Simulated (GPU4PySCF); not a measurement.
Cr(Bz)2 (C12H12Cr), SMILES [Cr].c1ccccc1.c1ccccc1 (of its parts, which are bonded in the computed structure), neutral, multiplicity 1.

Geometry: r2SCAN-D4/def2-TZVP. The multiplicity is an assumed one; other spin states were not compared. The isomer is the one that the SMILES or the coordinates give; other isomers of the formula were not compared.

Two levels are set side by side: PBE/def2-TZVPD (GPU4PySCF) and CAM-B3LYP/def2-TZVPD (GPU4PySCF). Same geometry, gas phase. Differences are taken from unrounded values.

```csv
quantity,CAM-B3LYP,PBE,PBE minus CAM-B3LYP
orbital gap (eV),6.82,2.01,-4.81
highest occupied level (eV),-6.05,-3.04,3.01
lowest empty level (eV),0.77,-1.03,-1.80
mean polarisability (bohr³),152.4,166.2,13.9
```

Without exact exchange PBE keeps part of each electron's self-repulsion, which lifts occupied levels and narrows the gap. Loosely held outer electrons make PBE densities more polarisable. Differences between two approximate levels are no errors against the true value.
